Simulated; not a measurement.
Consider the substitution at a C–C bond: `CCB(N)Br` + `S[Si](Cl)(Cl)Cl` → `CS[Si](Cl)(Cl)Cl` + `CB(N)Br`.

Calculated with an electronic-structure code (gas phase, PBE0-D4/def2-TZVP geometries, no zero-point term in ΔE). CBS: MP2 limit from def2 TZ/QZ plus the TZ coupled-cluster correction, frozen cores. Functionals use def2-TZVPP. B3LYP here is the variant with VWN-RPA as its local correlation; programs differ in this. HSE06 is defined as in plane-wave codes. For Br outer-core shells are correlated without core-valence functions, which leaves a few kJ/mol of doubt a bond. Scalar relativity is left out up to krypton. One conformer a species, not always the lowest.

`CCB(N)Br`:

```xyz
12

C    -1.571   -0.068   -0.607
C    -0.147   -0.602   -0.450
B     0.866    0.419    0.171
N     1.628    0.166    1.301
Br    1.109    2.162   -0.675
H    -1.586    0.827   -1.232
H    -2.225   -0.811   -1.068
H    -2.004    0.201    0.360
H     0.236   -0.892   -1.437
H    -0.157   -1.520    0.150
H     2.285    0.824    1.684
H     1.566   -0.704    1.802
```

`S[Si](Cl)(Cl)Cl`:

Z-matrix (Å, degrees):
```
Si
Cl 1 2.027
Cl 1 2.033 2 109.6
S 1 2.105 2 106.1 3 121.4
Cl 1 2.033 2 109.6 3 -117.3
H 4 1.346 1 93.0 2 180.0
```

`CS[Si](Cl)(Cl)Cl`:

Z-matrix (Å, degrees):
```
C
S 1 1.818
H 1 1.089 2 110.9
H 1 1.089 2 105.9 3 118.4
H 1 1.089 2 110.9 3 -123.2
Si 2 2.093 1 99.4 3 61.8
Cl 6 2.027 2 107.0 1 -179.9
Cl 6 2.039 2 112.1 1 -59.8
Cl 6 2.039 2 112.1 1 59.9
```

`CB(N)Br`:

```xyz
9

C    -0.567    0.767    0.732
B     0.322   -0.350    0.099
N     0.374   -0.634   -1.256
Br    1.449   -1.437    1.267
H    -1.257    0.337    1.464
H    -1.153    1.316   -0.009
H     0.050    1.484    1.281
H     0.953   -1.358   -1.646
H    -0.172   -0.126   -1.931
```

| level | ΔE (kcal/mol) | difference from CCSD(T)/CBS |
| --- | --- | --- |
| LDA (SPW92) | -0.9 | 0.1 |
| PBE-D4 | -2.1 | -1.1 |
| revPBE-D4 | -2.4 | -1.4 |
| BLYP-D4 | -2.5 | -1.5 |
| r2SCAN-D4 | -1.9 | -0.9 |
| B97M-V | -1.4 | -0.4 |
| B3LYP-D4 | -2.0 | -1.0 |
| r2SCANh-D4 | -1.7 | -0.7 |
| r2SCAN0-D4 | -1.5 | -0.5 |
| HSE06-D4 | -1.6 | -0.6 |
| CAM-B3LYP-D4 | -1.2 | -0.2 |
| ωB97X-V | -1.2 | -0.2 |
| ωB97M-V | -1.2 | -0.2 |
| B2PLYP | -1.2 | -0.2 |
| PBE-QIDH | -0.9 | 0.1 |
| PBE | -1.7 | -0.7 |
| revPBE | -1.8 | -0.8 |
| BLYP | -1.7 | -0.7 |
| r2SCAN | -1.8 | -0.8 |
| PBE0 | -1.2 | -0.2 |
| B3LYP | -1.3 | -0.3 |
| r2SCANh | -1.6 | -0.6 |
| r2SCAN0 | -1.4 | -0.4 |
| HSE06 | -1.3 | -0.3 |
| BHLYP | -0.8 | 0.2 |
| CAM-B3LYP | -0.8 | 0.2 |
| LC-ωPBE | -0.7 | 0.3 |
| HF/def2-SVP | 1.2 | 2.2 |
| MP2/def2-SVP | 1.3 | 2.3 |
| CCSD/def2-SVP | 1.9 | 2.9 |
| CCSD(T)/def2-SVP | 1.7 | 2.7 |
| HF/def2-TZVPP | -0.4 | 0.6 |
| MP2/def2-TZVPP | -0.9 | 0.1 |
| SCS-MP2/def2-TZVPP | -0.7 | 0.3 |
| CCSD/def2-TZVPP | 0.0 | 1.0 |
| CCSD(T)/def2-TZVPP | -0.4 | 0.6 |
| HF/def2-QZVPP | -0.4 | 0.6 |
| HF/CBS(def2) | -0.4 | 0.6 |
| MP2/CBS(def2) | -1.6 | -0.6 |
| CCSD/CBS(def2) | -0.6 | 0.4 |
| CCSD(T)/CBS | -1.0 | 0 |

Largest T1 diagnostic among the species: 0.010.

Leaving LDA and LC-ωPBE aside and taking each functional with its dispersion term where it has one, the values spread over 1.5 kcal/mol, from BLYP-D4 to PBE-QIDH. LDA lies +0.8 kcal/mol from PBE without D4. At CCSD(T), def2-SVP lies +2.7 kcal/mol from the extrapolated value and def2-TZVPP +0.6 kcal/mol.

CCSD(T)/CBS has its own doubt, a few kJ/mol and more with outer-core shells, so smaller differences from it don't rank the levels.

Wall-clock times of runs on species here (6 to 12 atoms): revPBE-D4/def2-TZVPP single point (4 runs), 1.4 to 2.6 s each; LC-wPBE/def2-TZVPP single point (4 runs), 1.7 to 4 s each; r2SCAN-D4/def2-TZVPP single point (4 runs), 2.6 to 6.5 s each; r2SCANh-D4/def2-TZVPP single point (4 runs), 2.6 to 10 s each; MP2/def2-QZVPP single point (4 runs), 12 to 33 s each; CCSD(T)/def2-TZVPP single point (4 runs), 60 s to 6.1 min each. They ran on 4 threads of various AMD EPYC and Arm Neoverse processors. The hosts were shared, so the times are rough. The program was a development build.
